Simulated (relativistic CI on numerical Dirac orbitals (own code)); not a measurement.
# Lr57+: sensitivity of the levels to the model

Base calculation: Dirac-Coulomb-Breit CI, KLI orbitals optimised for each configuration, model QED (radiative potential, 1s self-energy scaled to tabulated hydrogen-like ionisation energies), unscaled Slater integrals.

Configuration list (outside the closed core [Ar] 3d10): 4s²4p⁶4d¹⁰, 4s²4p⁶4d⁹4f, 4s²4p⁵4d¹⁰4f, 4s4p⁶4d¹⁰4f, 4s²4p⁶4d⁹5s, 4s²4p⁶4d⁹5p, 4s²4p⁶4d⁹5d, 4s²4p⁵4d¹⁰5s, 4s²4p⁶4d⁹5f, 4s²4p⁵4d¹⁰5p, 4s²4p⁶4d⁹5g, 4s²4p⁶4d⁹6s, 4s²4p⁵4d¹⁰5d, 4s4p⁶4d¹⁰5s, 4s²4p⁶4d⁹6p, 4s²4p⁵4d¹⁰5f, 4s²4p⁶4d⁹6d, 4p⁶4d¹⁰4f², 4p⁶4d⁹4f³, 4p⁵4d¹⁰4f³, 4p⁶4d⁹4f²5s, 4p⁶4d⁹4f²5p, 4p⁶4d⁹4f²5d. Double excitations out of closed p, d and f shells are left out; levels of such configurations are missing from the list, as are those of other unlisted configurations, and high levels can miss mixing partners. These lack a partner that the ground configuration has and come out too high: 4s²4p⁵4d¹⁰5s, 4s²4p⁶4d⁹5f, 4s²4p⁵4d¹⁰5p, 4s²4p⁶4d⁹5g, 4s²4p⁶4d⁹6s.

The lowest level and the first level of each name with at least 55 % of one term (blank where a level has no safe partner in the second run):

```
           Level  Base (eV)  Shift (eV)
  4s²4p⁶4d¹⁰ ¹S0      0.000       0.000
4s²4p⁶4d⁹4f ³P°0    332.372      -0.352
4s²4p⁶4d⁹4f ³P°1    338.273      -0.354
4s²4p⁶4d⁹4f ³F°3    349.716      -0.300
4s²4p⁶4d⁹4f ³H°6    370.205      -0.365
4s²4p⁶4d⁹4f ³F°4    378.585      -0.289
4s²4p⁶4d⁹4f ³G°5    381.391      -0.362
4s²4p⁶4d⁹4f ³D°1    396.830      -0.334
4s²4p⁶4d⁹4f ³H°4    439.424      -0.364
4s²4p⁶4d⁹4f ³G°3    451.437      -0.357
4s²4p⁶4d⁹4f ¹P°1    492.682      -0.231
4s²4p⁵4d¹⁰4f ³D1    752.375      +0.023
4s²4p⁵4d¹⁰4f ³D2    761.011      -0.096
4s²4p⁵4d¹⁰4f ³G5    786.306      -0.235
```

At this charge energies of transitions that change n are usually good to better than 1 %, and those within a shell (Δn = 0) to a few per cent.

**Question.** One thing was changed in a second run, which moved the levels as shown. Which?
A. P86 correlation estimate
B. Breit term removed
C. QED terms removed
D. configuration mixing switched off

**Answer.** D. Configuration mixing switched off. Without mixing, levels that were pushed by configurations of the same parity and J return to their single-configuration places.

LS names give the leading component of a level, which can be under half, so a name can repeat, a term be missing and a line seem to break the LS rules.

Timing: of two timed runs behind this, the shorter needed 4 s of wall time and the longer 4.1 s, on one thread of Arm Neoverse V1. The hosts were shared with other jobs.
